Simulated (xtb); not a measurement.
C4H7NO, SMILES C=C/N=C/CO. All values are semi-empirical tight-binding results from xtb (GFN2-xTB unless named), good for trends rather than for accurate numbers. Coordinates come from a GFN2-xTB optimisation. The structure was generated by enumeration; whether it is a known compound was not checked. The values are those of a single conformer.

```yaml
orbital_gap: 2.94 eV
dipole_moment: 1.41 D
zero_point_energy: 64.0 kcal/mol
G − E(el) at 298.15 K (modified RRHO): 44.5 kcal/mol
static polarisability (D4 model): 62.1 bohr³
solvation energy, GFN2-xTB/ALPB(water): -6.0 kcal/mol
solvation energy, GFN2-xTB/ALPB(ch2cl2): -6.5 kcal/mol
```

Computed IR lines (harmonic; lines under 4 % of the strongest left out, lines within 3 cm⁻¹ merged):
ν (cm⁻¹): 122 (w), 205 (w), 342 (vs), 363 (m), 529 (w), 832 (w), 876 (w), 934 (w), 961 (m), 1002 (w), 1071 (m), 1102 (m), 1136 (w), 1193 (m), 1265 (m), 1287 (w), 1305 (m), 1335 (m), 1438 (w), 1651 (m), 1712 (m), 2826 (s), 2903 (m), 2916 (vs), 2935 (w), 3154 (m), 3547 (w) (against the strongest line: vs over 80 %, s over 45 %, m over 15 %, w over 4 %, vw less)
